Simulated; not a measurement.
Species: neutral flerovium. Configuration: [Rn] 5f14 6d10 7s2 7p2 (a chosen configuration; the ground configuration is not known).

All-electron calculation, Dirac Kohn-Sham, PBE, spin-unpolarised, spherical densities, point nucleus; open shells are shared between the two j in proportion to 2j + 1. Program: a radial shooting solver on a logarithmic mesh with Libxc functionals.

Energy parts (hartree):
| part | energy |
|---|---|
| total | -49961.3897 |
| kinetic | 75266.3920 |
| electron-nucleus | -142125.7600 |
| Hartree | 17631.9025 |
| exchange-correlation | -733.9241 |

Orbitals (lengths in bohr, moments of r in powers of bohr; <r^-3> diverges for s and p1/2; r(90%) holds 90 % of the orbital's charge):
1s1/2: occ. 2; eigenvalue (hartree) -7459.241; <1/r> 203.5; <r> 0.009360; r(90%) 0.0180
2s1/2: occ. 2; eigenvalue (hartree) -1530.223; <1/r> 54.77; <r> 0.03848; r(90%) 0.0626
2p1/2: occ. 2; eigenvalue (hartree) -1481.521; <1/r> 54.23; <r> 0.02983; r(90%) 0.0527
2p3/2: occ. 4; eigenvalue (hartree) -1036.575; <1/r> 29.37; <r> 0.04370; r(90%) 0.0713; <r^-3> 79400
3s1/2: occ. 2; eigenvalue (hartree) -411.3127; <1/r> 18.86; <r> 0.1026; r(90%) 0.153
3p1/2: occ. 2; eigenvalue (hartree) -390.0860; <1/r> 18.62; <r> 0.09506; r(90%) 0.146
3p3/2: occ. 4; eigenvalue (hartree) -282.0469; <1/r> 12.00; <r> 0.1198; r(90%) 0.180; <r^-3> 21780
3d3/2: occ. 4; eigenvalue (hartree) -253.1513; <1/r> 11.90; <r> 0.1020; r(90%) 0.159; <r^-3> 3951
3d5/2: occ. 6; eigenvalue (hartree) -235.3131; <1/r> 10.98; <r> 0.1086; r(90%) 0.167; <r^-3> 2584
4s1/2: occ. 2; eigenvalue (hartree) -118.5403; <1/r> 7.927; <r> 0.2206; r(90%) 0.317
4p1/2: occ. 2; eigenvalue (hartree) -108.6059; <1/r> 7.762; <r> 0.2167; r(90%) 0.315
4p3/2: occ. 4; eigenvalue (hartree) -77.64159; <1/r> 5.521; <r> 0.2616; r(90%) 0.377; <r^-3> 6441
4d3/2: occ. 4; eigenvalue (hartree) -63.53246; <1/r> 5.353; <r> 0.2528; r(90%) 0.373; <r^-3> 1147
4d5/2: occ. 6; eigenvalue (hartree) -58.68473; <1/r> 5.025; <r> 0.2644; r(90%) 0.389; <r^-3> 722.0
4f5/2: occ. 6; eigenvalue (hartree) -40.19471; <1/r> 4.815; <r> 0.2435; r(90%) 0.370; <r^-3> 197.6
4f7/2: occ. 8; eigenvalue (hartree) -38.76035; <1/r> 4.693; <r> 0.2489; r(90%) 0.377; <r^-3> 178.2
5s1/2: occ. 2; eigenvalue (hartree) -31.34461; <1/r> 3.640; <r> 0.4355; r(90%) 0.613
5p1/2: occ. 2; eigenvalue (hartree) -26.97405; <1/r> 3.506; <r> 0.4432; r(90%) 0.628
5p3/2: occ. 4; eigenvalue (hartree) -18.00162; <1/r> 2.641; <r> 0.5304; r(90%) 0.750; <r^-3> 1860
5d3/2: occ. 4; eigenvalue (hartree) -12.02535; <1/r> 2.441; <r> 0.5586; r(90%) 0.804; <r^-3> 301.1
5d5/2: occ. 6; eigenvalue (hartree) -10.78468; <1/r> 2.305; <r> 0.5839; r(90%) 0.840; <r^-3> 185.4
5f5/2: occ. 6; eigenvalue (hartree) -3.69802; <1/r> 1.948; <r> 0.6670; r(90%) 1.000; <r^-3> 38.51
5f7/2: occ. 8; eigenvalue (hartree) -3.42764; <1/r> 1.897; <r> 0.6828; r(90%) 1.02; <r^-3> 34.13
6s1/2: occ. 2; eigenvalue (hartree) -5.98628; <1/r> 1.626; <r> 0.8808; r(90%) 1.24
6p1/2: occ. 2; eigenvalue (hartree) -4.39932; <1/r> 1.502; <r> 0.9388; r(90%) 1.33
6p3/2: occ. 4; eigenvalue (hartree) -2.45075; <1/r> 1.131; <r> 1.168; r(90%) 1.66; <r^-3> 376.2
6d3/2: occ. 4; eigenvalue (hartree) -0.71310; <1/r> 0.8752; <r> 1.489; r(90%) 2.21; <r^-3> 40.13
6d5/2: occ. 6; eigenvalue (hartree) -0.55505; <1/r> 0.8085; <r> 1.603; r(90%) 2.40; <r^-3> 22.85
7s1/2: occ. 2; eigenvalue (hartree) -0.57163; <1/r> 0.6029; <r> 2.159; r(90%) 3.13
7p1/2: occ. 0.666667; eigenvalue (hartree) -0.24405; <1/r> 0.4777; <r> 2.699; r(90%) 4.06
7p3/2: occ. 1.33333; eigenvalue (hartree) -0.09209; <1/r> 0.3144; <r> 4.018; r(90%) 6.22; <r^-3> 22.07

The highest occupied level is 7p3/2 at -2.506 eV. The density falls to 0.001 e/bohr^3 at r = 4.79 bohr. Summed over all electrons, <r^2> = 94.94 bohr^2, which gives a Langevin (diamagnetic) susceptibility term of -75.2 x 10^-6 cm^3/mol.

Cost: the run behind this took 0.35 s of wall time on one thread of Arm Neoverse N1. The host was shared with other jobs, which can slow a run.
